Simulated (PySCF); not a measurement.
## Computed properties of C₄H₄F₂O₂, SMILES FC(C1OC(O1)=C)F

C4H4F2O2, SMILES C=C1OC(C(F)F)O1. Geometry: B3LYP-D3(BJ)/def2-SVP. This is a generated structure with no PubChem entry under its InChIKey; it may be hypothetical. One conformer was computed; it need not be the lowest. All values are computed for the isolated molecule unless a solvent is named; none is compared with measurement here.

**Structure.** The optimised structure has Cs symmetry. All 30 harmonic modes at B3LYP-D3(BJ)/def2-SVP (PySCF) are real, so it is a minimum. With heavy atoms numbered as in [CH2:1]=[C:2]1[O:3][CH:4]([CH:5]([F:6])[F:7])[O:8]1, the shortest bond between them is C1–C2 at 1.326 Å and the longest C4–C5 at 1.520 Å.

**Vibrations.** The strongest infrared lines (harmonic, unscaled, degenerate partners summed) lie at 1811 cm⁻¹ (435 km/mol, C 95 %), 1146 cm⁻¹ (278 km/mol, C 59 %, F 27 %, O 9 %), 1147 cm⁻¹ (123 km/mol, C 53 %, F 29 %, H 18 %). The softest mode is at 77 cm⁻¹ and the zero-point energy is 50.7 kcal/mol.

**Electronic structure.** ωB97X/def2-TZVP (PySCF) places the frontier levels at -9.25 and 2.91 eV, a gap of 12.16 eV, and gives a dipole moment of 0.61 D. PBE/def2-TZVP (PySCF) at the same geometry gives -5.64 and -0.62 eV, so its gap is 7.14 eV narrower. An orbital gap is neither the optical nor the fundamental gap.

**Excitations.** TDA-B3LYP/def2-SVPD (PySCF) has S1 at 5.78 eV (215 nm, f = 0.000, dark); the most intense of the 6 singlets computed lies at 7.53 eV (f = 0.58). T1 (TDA) is at 4.63 eV, 1.15 eV under S1. TDA-PBE/def2-SVPD (PySCF) puts S1 at 5.07 eV. No vertical singlet excitation falls in the visible range (under 3.1 eV).

**NMR.** GIAO shifts at PBE0/pcSseg-1 (PySCF) (non-relativistic, atoms alike by connectivity averaged): ¹³C from 62.8 to 177.6 ppm against TMS; ¹H from 4.0 to 6.0 ppm against TMS; ¹⁹F at -154.5 ppm against CFCl3.

**Solvation.** SMD-PBE0/6-31G* (PySCF) gives -2.4 kcal/mol in water, -4.6 kcal/mol in cyclohexanone, -4.3 kcal/mol in chlorobenzene (1 M in both phases, gas-phase geometry); of these solvents cyclohexanone holds the molecule best.
